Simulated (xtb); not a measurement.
xtb input (GFN2-xTB):

```bash
xtb mol.xyz --gfn 2 --ohess tight --chrg 1 --uhf 1
```
mol.xyz:
```
2

Ga     0.55641086     0.13251904    -0.79483486
H     -0.51614191    -0.19499969     0.73959540
```

Output:

```
-----------------------------------------------------------
     |                   =====================                   |
     |                           x T B                           |
     |                   =====================                   |
     |                         S. Grimme                         |
     |          Mulliken Center for Theoretical Chemistry        |
     |                    University of Bonn                     |
      -----------------------------------------------------------

   xtb is free software: you can redistribute it and/or modify it under
   the terms of the GNU Lesser General Public License as published by
   the Free Software Foundation, either version 3 of the License, or
   (at your option) any later version.

   xtb is distributed in the hope that it will be useful,
   but WITHOUT ANY WARRANTY; without even the implied warranty of
   MERCHANTABILITY or FITNESS FOR A PARTICULAR PURPOSE.  See the
   GNU Lesser General Public License for more details.

   Cite this work as:
   * C. Bannwarth, E. Caldeweyher, S. Ehlert, A. Hansen, P. Pracht,
     J. Seibert, S. Spicher, S. Grimme, WIREs Comput. Mol. Sci., 2020, 11,
     e01493. DOI: 10.1002/wcms.1493

   for GFN2-xTB:
   * C. Bannwarth, S. Ehlert and S. Grimme., J. Chem. Theory Comput., 2019,
     15, 1652-1671. DOI: 10.1021/acs.jctc.8b01176
   for GFN1-xTB:
   * S. Grimme, C. Bannwarth, P. Shushkov, J. Chem. Theory Comput., 2017,
     13, 1989-2009. DOI: 10.1021/acs.jctc.7b00118
   for GFN0-xTB:
   * P. Pracht, E. Caldeweyher, S. Ehlert, S. Grimme, ChemRxiv, 2019, preprint.
     DOI: 10.26434/chemrxiv.8326202.v1
   for GFN-FF:
   * S. Spicher and S. Grimme, Angew. Chem. Int. Ed., 2020, 59, 15665-15673.
     DOI: 10.1002/anie.202004239

   for ALPB and GBSA implicit solvation:
   * S. Ehlert, M. Stahn, S. Spicher, S. Grimme, J. Chem. Theory Comput.,
     2021, 17, 4250-4261. DOI: 10.1021/acs.jctc.1c00471

   for ddCOSMO and CPCM-X implicit solvation:
   * M. Stahn, S. Ehlert, S. Grimme, J. Phys. Chem. A,
     2023, XX, XXXX-XXXX. DOI: 10.1021/acs.jpca.3c04382

   for DFT-D4:
   * E. Caldeweyher, C. Bannwarth and S. Grimme, J. Chem. Phys., 2017,
     147, 034112. DOI: 10.1063/1.4993215
   * E. Caldeweyher, S. Ehlert, A. Hansen, H. Neugebauer, S. Spicher,
     C. Bannwarth and S. Grimme, J. Chem. Phys., 2019, 150, 154122.
     DOI: 10.1063/1.5090222
   * E. Caldeweyher, J.-M. Mewes, S. Ehlert and S. Grimme, Phys. Chem. Chem. Phys.
     2020, 22, 8499-8512. DOI: 10.1039/D0CP00502A

   for sTDA-xTB:
   * S. Grimme and C. Bannwarth, J. Chem. Phys., 2016, 145, 054103.
     DOI: 10.1063/1.4959605

   in the mass-spec context:
   * V. Asgeirsson, C. Bauer and S. Grimme, Chem. Sci., 2017, 8, 4879.
[...]
largest (>0.10) Wiberg bond orders for each atom

 ---------------------------------------------------------------------------
     #   Z sym  total        # sym  WBO       # sym  WBO       # sym  WBO
 ---------------------------------------------------------------------------
     1  31 Ga   0.459 --     2 H    0.459
     2   1 H    0.459 --     1 Ga   0.459
 ---------------------------------------------------------------------------

Topologies differ in total number of bonds
Writing topology from bond orders to xtbtopo.mol

molecular dipole:
                 x           y           z       tot (Debye)
 q only:        0.782       0.168      -1.117
   full:        0.987       0.231      -1.410       4.414
molecular quadrupole (traceless):
                xx          xy          yy          xz          yz          zz
 q only:       -0.085       0.583      -2.105      -3.116      -0.833       2.190
  q+dip:       -0.129       0.886      -3.128      -4.638      -1.267       3.257
   full:       -0.080       0.564      -2.123      -3.131      -0.807       2.203

           -------------------------------------------------
          |                Geometry Summary                 |
           -------------------------------------------------

      molecular mass/u    :       70.7310068
   center of mass at/Å    :        0.6274172       0.1541976      -0.8964247
  moments of inertia/u·Å² :        0.1397148E-15   0.4876249E+01   0.4876249E+01
rotational constants/cm⁻¹ :        0.1206575E+18   0.3457090E+01   0.3457090E+01
Molecule has the following symmetry elements: (Cinf) (sigma)
It seems to be the Cinfv point group

           -------------------------------------------------
          |               Frequency Printout                |
           -------------------------------------------------
 vibrational frequencies (cm⁻¹)
eigval :        0.00     0.00     0.00     0.00     0.00   509.40
 reduced masses (amu)
   1:  1.99   2:  1.99   3: 68.74   4: 68.74   5: 68.74   6:  1.99
 IR intensities (km·mol⁻¹)
   1:  6.93   2:  6.93   3: 13.78   4: 13.78   5: 13.78   6: 12.29
 Raman intensities (Ä⁴*amu⁻¹)
   1:  0.00   2:  0.00   3:  0.00   4:  0.00   5:  0.00   6:  0.00
 output can be read by thermo (or use thermo option).
 writing <g98.out> molden fake output.
 recommended (thermochemical) frequency scaling factor: 1.0
           -------------------------------------------------
          |             Thermodynamic Functions             |
           -------------------------------------------------

cin symmetry found (for desy threshold:  0.10E+00) used in thermo

          ...................................................
          :                      SETUP                      :
          :.................................................:
          :  # frequencies                           1      :
          :  # imaginary freq.                       0      :
          :  linear?                              true      :
          :  only rotor calc.                    false      :
          :  symmetry                              cin      :
          :  rotational number                       1      :
          :  scaling factor                  1.0000000      :
          :  rotor cutoff                   50.0000000 cm⁻¹ :
          :  imag. cutoff                  -20.0000000 cm⁻¹ :
          :.................................................:

    mode    ω/cm⁻¹     T·S(HO)/kcal·mol⁻¹    T·S(FR)/kcal·mol⁻¹   T·S(vib)
   ------------------------------------------------------------------------
   ------------------------------------------------------------------------

   temp. (K)  partition function   enthalpy   heat capacity  entropy
                                   cal/mol     cal/K/mol   cal/K/mol   J/K/mol
 298.15  VIB   1.09                  136.325      1.229      0.635
         ROT   59.9                  592.502      1.987     10.122
         INT   65.6                  728.826      3.216     10.757
         TR   0.576E+27             1481.254      4.968     38.668
         TOT                        2210.0803     8.1846    49.4252   206.7951

       T/K    H(0)-H(T)+PV         H(T)/Eh          T*S/Eh         G(T)/Eh
   ------------------------------------------------------------------------
    298.15    0.352199E-02    0.468250E-02    0.234835E-01   -0.188010E-01
   ------------------------------------------------------------------------

         :::::::::::::::::::::::::::::::::::::::::::::::::::::
         ::                  THERMODYNAMIC                  ::
         :::::::::::::::::::::::::::::::::::::::::::::::::::::
         :: total free energy          -1.220512092203 Eh   ::
         ::.................................................::
         :: total energy               -1.201711078003 Eh   ::
         :: zero point energy           0.001160508625 Eh   ::
         :: G(RRHO) w/o ZPVE           -0.019961522825 Eh   ::
         :: G(RRHO) contrib.           -0.018801014200 Eh   ::
         :::::::::::::::::::::::::::::::::::::::::::::::::::::

optimized geometry written to: xtbopt.xyz

           -------------------------------------------------
          | TOTAL ENERGY               -1.201711078003 Eh   |
          | TOTAL ENTHALPY             -1.197028582245 Eh   |
          | TOTAL FREE ENERGY          -1.220512092203 Eh   |
          | GRADIENT NORM               0.000000216323 Eh/α |
          | HOMO-LUMO GAP               4.988017926370 eV   |
           -------------------------------------------------

------------------------------------------------------------------------
------------------------------------------------------------------------
Note: The following floating-point exceptions are signalling: IEEE_DENORMAL
normal termination of xtb
 total:
 SCF:
 ANC optimizer:
 analytical hessian:
```
